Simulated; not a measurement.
Reaction (formal exchange of groups at a Ge–C bond): `BS[CH2][GeH3]` + `FC1O[SiH2]1` → `F[C@H]1O[Si@H]1[GeH3]` + `BSC`

Program: an electronic-structure code. Geometries: PBE0-D4/def2-TZVP. ΔE: electronic, gas phase. CCSD(T)/CBS is the MP2 limit (def2-TZVPP, def2-QZVPP) plus CCSD(T) − MP2 in def2-TZVPP, frozen cores. Functionals use def2-TZVPP. For Ge outer-core shells are correlated without core-valence functions, which leaves a few kJ/mol of doubt a bond. Scalar relativity is left out up to krypton. Each species was taken in one conformer, which may not be the lowest.

```json
{"species": "`BS[CH2][GeH3]`", "PBE-D4 energy (Eh)": "-2541.80792"}
{"species": "`FC1O[SiH2]1`", "PBE-D4 energy (Eh)": "-504.17728"}
{"species": "`F[C@H]1O[Si@H]1[GeH3]`", "PBE-D4 energy (Eh)": "-2582.07601"}
{"species": "`BSC`", "PBE-D4 energy (Eh)": "-463.92784"}
```

Work out ΔE.

ΔE = (-2582.07601) + (-463.92784) − (-2541.80792) − (-504.17728) = -0.01865 Eh = -49.0 kJ/mol. CCSD(T)/CBS gives -35.0 kJ/mol.

Largest T1 diagnostic among the species: 0.015.

The D4 term adds +3.0 kJ/mol with B3LYP and +1.5 kJ/mol with PBE0; it sums over pairs of atoms, weighted by their polarisabilities, and B3LYP, whose exchange is more repulsive, gets the larger term. From PBE to PBE0 (25 % exact exchange), in def2-TZVPP and without D4, ΔE moves by +3.2 kJ/mol.

B3LYP here is the variant with VWN-RPA as its local correlation; programs differ in this.

Wall times of runs on species here (7 to 11 atoms): PBE-D4/def2-TZVPP single point (4 runs), 1.6 to 2.8 s each; MP2/def2-QZVPP single point (4 runs), 10 to 29 s each; PBE0-D4/def2-TZVP relaxation (4 runs), 11 to 77 s each; CCSD(T)/def2-TZVPP single point (4 runs), 17 s to 4.1 min each. They ran on 2 to 4 threads of Arm Neoverse V1 or Arm Neoverse V2 (where recorded). Some hosts were shared with other jobs. The program was a development build.
